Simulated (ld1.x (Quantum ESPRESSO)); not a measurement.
Cutoff test, nobelium, PAW

No, PAW, made with ld1.x (Quantum ESPRESSO) 7.5 (PBE, scalar-relativistic). Core [Xe] 4f14 5d10, reference 5f14 6s2 6p6 6d0 7s1.75 7p0.25. Waves: 6s (bound): rcut 1.55, rcutus 1.95 bohr; 7s (bound): rcut 1.55, rcutus 1.95 bohr; 6p (bound): rcut 2.05, rcutus 2.10 bohr; 7p (bound): rcut 2.05, rcutus 2.10 bohr; 6d (bound, empty): rcut 2.80, rcutus 3.80 bohr; 6d channel at 0.4 Ry: rcut 2.80, rcutus 3.80 bohr; 5f (bound): rcut 1.05, rcutus 1.20 bohr; 5f channel at 3.95 Ry: rcut 1.05, rcutus 1.20 bohr. Local part: all-electron potential smoothed inside 2.80 bohr (lloc = -2). Core correction: a·sin(br)/r model core inside 0.85 bohr. Augmentation charge: PSQ, inside the norm-conserving radii.

The pseudo-atom Hamiltonian at the reference potential is diagonalised in spherical Bessel functions j_l(qr) that vanish at 20 bohr, with q² up to the cutoff. All-electron valence levels (Ry): 6s -4.7458, 7s -0.3290, 6p -1.9229, 7p -0.0766, 6d -0.0437, 5f -0.4655.

Question: How do the lowest levels (Ry) of each channel move with the cutoff, and are there ghosts?

Answer:

```json
{"cutoff (Ry)": "8", "s #1": "-4.6731", "s #2": "-0.2839", "s #3": "-0.0122", "p #1": "-1.8061", "p #2": "-0.0663", "p #3": "0.0424", "d #1": "-0.0436", "f #1": "0.0806", "f #2": "0.1993", "Σ f·Δε (mRy)": "8576.1"}
{"cutoff (Ry)": "15", "s #1": "-4.7444", "s #2": "-0.3163", "s #3": "-0.0166", "p #1": "-1.9199", "p #2": "-0.0746", "p #3": "0.0383", "d #1": "-0.0436", "f #1": "0.0806", "f #2": "0.1992", "Σ f·Δε (mRy)": "7692.0"}
{"cutoff (Ry)": "21", "s #1": "-4.7453", "s #2": "-0.3276", "s #3": "-0.0180", "p #1": "-1.9225", "p #2": "-0.0761", "p #3": "0.0376", "d #1": "-0.0436", "f #1": "0.0806", "f #2": "0.1991", "Σ f·Δε (mRy)": "7654.1"}
{"cutoff (Ry)": "35", "s #1": "-4.7458", "s #2": "-0.3289", "s #3": "-0.0182", "p #1": "-1.9229", "p #2": "-0.0764", "p #3": "0.0374", "d #1": "-0.0436", "f #1": "0.0806", "f #2": "0.1984", "Σ f·Δε (mRy)": "7647.7"}
{"cutoff (Ry)": "45", "s #1": "-4.7458", "s #2": "-0.3290", "s #3": "-0.0182", "p #1": "-1.9229", "p #2": "-0.0764", "p #3": "0.0374", "d #1": "-0.0436", "f #1": "0.0804", "f #2": "0.1920", "Σ f·Δε (mRy)": "7645.3"}
{"cutoff (Ry)": "60", "s #1": "-4.7458", "s #2": "-0.3290", "s #3": "-0.0182", "p #1": "-1.9229", "p #2": "-0.0764", "p #3": "0.0374", "d #1": "-0.0436", "f #1": "-0.1895", "f #2": "0.0808", "Σ f·Δε (mRy)": "3865.5"}
{"cutoff (Ry)": "90", "s #1": "-4.7459", "s #2": "-0.3290", "s #3": "-0.0182", "p #1": "-1.9229", "p #2": "-0.0764", "p #3": "0.0374", "d #1": "-0.0436", "f #1": "-0.4583", "f #2": "0.0807", "Σ f·Δε (mRy)": "103.0"}
{"cutoff (Ry)": "110", "s #1": "-4.7459", "s #2": "-0.3290", "s #3": "-0.0182", "p #1": "-1.9229", "p #2": "-0.0764", "p #3": "0.0374", "d #1": "-0.0436", "f #1": "-0.4631", "f #2": "0.0807", "Σ f·Δε (mRy)": "36.1"}
{"cutoff (Ry)": "160", "s #1": "-4.7459", "s #2": "-0.3290", "s #3": "-0.0182", "p #1": "-1.9229", "p #2": "-0.0764", "p #3": "0.0374", "d #1": "-0.0436", "f #1": "-0.4654", "f #2": "0.0807", "Σ f·Δε (mRy)": "4.1"}
{"cutoff (Ry)": "200", "s #1": "-4.7459", "s #2": "-0.3290", "s #3": "-0.0182", "p #1": "-1.9229", "p #2": "-0.0764", "p #3": "0.0374", "d #1": "-0.0436", "f #1": "-0.4654", "f #2": "0.0807", "Σ f·Δε (mRy)": "2.8"}
{"cutoff (Ry)": "300", "s #1": "-4.7459", "s #2": "-0.3290", "s #3": "-0.0182", "p #1": "-1.9229", "p #2": "-0.0764", "p #3": "0.0374", "d #1": "-0.0436", "f #1": "-0.4656", "f #2": "0.0807", "Σ f·Δε (mRy)": "0.4"}
{"cutoff (Ry)": "400", "s #1": "-4.7459", "s #2": "-0.3290", "s #3": "-0.0182", "p #1": "-1.9229", "p #2": "-0.0764", "p #3": "0.0374", "d #1": "-0.0436", "f #1": "-0.4657", "f #2": "0.0807", "Σ f·Δε (mRy)": "0.0"}
```

Result: no extra level below or beside the all-electron valence levels (s, p, d, f tested); 10 mRy is reached at 160 Ry and 1 mRy at 230 Ry.

Cost: the calculation behind this took 3.8 s of wall time on one thread (processor not recorded).
